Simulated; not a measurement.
All-electron atom: Pt V in [Xe] 4f14 5d6.

Method: Dirac Kohn-Sham, BP86, spin-unpolarised, spherical densities, finite nucleus; open shells are shared between the two j in proportion to 2j + 1; Fermi nuclear charge, rms radius 5.427 fm; computed with a radial shooting solver on a logarithmic mesh with Libxc functionals.

Energy parts (eV):
part                       energy
total                  -501807.88
kinetic                 573788.31
electron-nucleus      -1257614.62
Hartree                 191750.28
exchange-correlation     -9731.85

Orbitals (lengths in bohr, moments of r in powers of bohr; <r^-3> diverges for s and p1/2):
orbital  occ.  eigenvalue (eV)  <r^-3>
1s1/2       2        -78333.43       -
2s1/2       2        -13793.81       -
2p1/2       2        -13227.15       -
2p3/2       4        -11497.68   19620
3s1/2       2        -3279.353       -
3p1/2       2        -3023.938       -
3p3/2       4        -2643.781    4537
3d3/2       4        -2216.770   790.7
3d5/2       6        -2134.833   659.2
4s1/2       2        -745.0200       -
4p1/2       2        -636.4675       -
4p3/2       4        -545.9205    1083
4d3/2       4        -367.7355   168.5
4d5/2       6        -350.8955   137.4
4f5/2       6        -123.3204   28.00
4f7/2       8        -119.8586   26.63
5s1/2       2        -152.3161       -
5p1/2       2        -117.3047       -
5p3/2       4        -101.8440   182.7
5d3/2     2.4         -53.8664   18.28
5d5/2     3.6         -52.0783   14.69

The highest occupied level is 5d5/2 at -52.078 eV. The density falls to 0.001 e/bohr^3 at r = 3.13 bohr. Summed over all electrons, <r^2> = 33.49 bohr^2, which gives a Langevin (diamagnetic) susceptibility term of -26.5 x 10^-6 cm^3/mol.

Cost: the calculation behind this needed 0.17 s of wall time on one thread (processor not recorded).
